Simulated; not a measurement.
All-electron atom: Ne I in [Ne]. Method: non-relativistic Kohn-Sham, PBEsol, spin-unpolarised, spherical densities, point nucleus; computed with a radial shooting solver on a logarithmic mesh with Libxc functionals.

Local quantities along the radius. ELF = 1/(1 + alpha^2) is the electron localisation function; alpha = (tau - tau_W)/tau_unif compares the Pauli kinetic energy density with that of the uniform gas; r v_xc is r times the local exchange-correlation potential (hartree bohr); s = |grad rho|/(2 (3 pi^2)^(1/3) rho^(4/3)) is the reduced gradient.

| r (bohr) | ELF | alpha | r v_xc | s |
|---|---|---|---|---|
| 0.00555 | 1.000 | 0.005288 | -0.06233 | 0.3939 |
| 0.006158 | 1.000 | 0.005376 | -0.06716 | 0.3955 |
| 0.006888 | 1.000 | 0.005482 | -0.07290 | 0.3973 |
| 0.007642 | 1.000 | 0.005595 | -0.07878 | 0.3993 |
| 0.00848 | 1.000 | 0.005723 | -0.08523 | 0.4015 |
| 0.009409 | 1.000 | 0.005868 | -0.09231 | 0.4039 |
| 0.01044 | 1.000 | 0.006034 | -0.1001 | 0.4066 |
| 0.01159 | 1.000 | 0.006224 | -0.1085 | 0.4096 |
| 0.01296 | 1.000 | 0.006459 | -0.1185 | 0.4132 |
| 0.01438 | 1.000 | 0.006713 | -0.1286 | 0.4170 |
| 0.01595 | 1.000 | 0.007007 | -0.1397 | 0.4212 |
| 0.0177 | 1.000 | 0.007348 | -0.1516 | 0.4260 |
| 0.01964 | 1.000 | 0.007747 | -0.1645 | 0.4313 |
| 0.0218 | 1.000 | 0.008216 | -0.1784 | 0.4373 |
| 0.02438 | 1.000 | 0.008817 | -0.1946 | 0.4445 |
| 0.02705 | 1.000 | 0.009487 | -0.2107 | 0.4521 |
| 0.03002 | 1.000 | 0.01029 | -0.2278 | 0.4606 |
| 0.03331 | 1.000 | 0.01127 | -0.2460 | 0.4703 |
| 0.03696 | 1.000 | 0.01246 | -0.2651 | 0.4812 |
| 0.04101 | 1.000 | 0.01394 | -0.2851 | 0.4935 |
| 0.04587 | 1.000 | 0.01595 | -0.3076 | 0.5087 |
| 0.05089 | 1.000 | 0.01834 | -0.3291 | 0.5247 |
| 0.05647 | 1.000 | 0.02142 | -0.3509 | 0.5430 |
| 0.06266 | 0.999 | 0.02545 | -0.3729 | 0.5639 |
| 0.06953 | 0.999 | 0.03082 | -0.3947 | 0.5878 |
| 0.07777 | 0.999 | 0.03878 | -0.4174 | 0.6174 |
| 0.08629 | 0.998 | 0.04917 | -0.4375 | 0.6491 |
| 0.09575 | 0.996 | 0.06394 | -0.4559 | 0.6854 |
| 0.1062 | 0.993 | 0.08542 | -0.4721 | 0.7267 |
| 0.1179 | 0.986 | 0.1174 | -0.4855 | 0.7736 |
| 0.1308 | 0.973 | 0.1662 | -0.4957 | 0.8258 |
| 0.1463 | 0.941 | 0.2496 | -0.5023 | 0.8867 |
| 0.1623 | 0.878 | 0.3735 | -0.5043 | 0.9445 |
| 0.1801 | 0.756 | 0.5681 | -0.5025 | 0.9965 |
| 0.1999 | 0.572 | 0.8645 | -0.4976 | 1.031 |
| 0.2218 | 0.379 | 1.281 | -0.4904 | 1.028 |
| 0.2461 | 0.241 | 1.776 | -0.4818 | 0.9685 |
| 0.2753 | 0.169 | 2.220 | -0.4739 | 0.8297 |
| 0.3054 | 0.156 | 2.329 | -0.4788 | 0.6546 |
| 0.3389 | 0.188 | 2.081 | -0.5099 | 0.4856 |
| 0.376 | 0.271 | 1.640 | -0.5610 | 0.3669 |
| 0.4173 | 0.405 | 1.213 | -0.6133 | 0.3112 |
| 0.4667 | 0.567 | 0.8746 | -0.6661 | 0.3068 |
| 0.5179 | 0.688 | 0.6729 | -0.7122 | 0.3346 |
| 0.5746 | 0.769 | 0.5483 | -0.7536 | 0.3789 |
| 0.6376 | 0.817 | 0.4734 | -0.7883 | 0.4323 |
| 0.7075 | 0.844 | 0.4306 | -0.8146 | 0.4918 |
| 0.785 | 0.856 | 0.4098 | -0.8315 | 0.5569 |
| 0.8781 | 0.858 | 0.4063 | -0.8384 | 0.6349 |
| 0.9743 | 0.851 | 0.4188 | -0.8342 | 0.7169 |
| 1.081 | 0.834 | 0.4468 | -0.8197 | 0.8113 |
| 1.2 | 0.805 | 0.4929 | -0.7952 | 0.9222 |
| 1.331 | 0.760 | 0.5614 | -0.7610 | 1.055 |
| 1.477 | 0.697 | 0.6597 | -0.7177 | 1.216 |
| 1.652 | 0.603 | 0.8115 | -0.6618 | 1.434 |
| 1.833 | 0.494 | 1.013 | -0.6029 | 1.689 |
| 2.034 | 0.372 | 1.299 | -0.5405 | 2.013 |
| 2.257 | 0.255 | 1.709 | -0.4805 | 2.432 |
| 2.504 | 0.158 | 2.308 | -0.4292 | 2.982 |
| 2.779 | 0.089 | 3.198 | -0.3895 | 3.722 |
| 3.108 | 0.043 | 4.695 | -0.3552 | 4.838 |
| 3.449 | 0.020 | 6.954 | -0.3225 | 6.335 |
| 3.827 | 0.009 | 10.74 | -0.2824 | 8.532 |

On this mesh the ELF has minima near r = 0.31 bohr, which separate the shells, and maxima near 0.88 (0.86).

Cost: the run behind this needed 0.05 s (wall time) on one thread of Arm Neoverse V2. The host was shared with other jobs, which can slow a run.
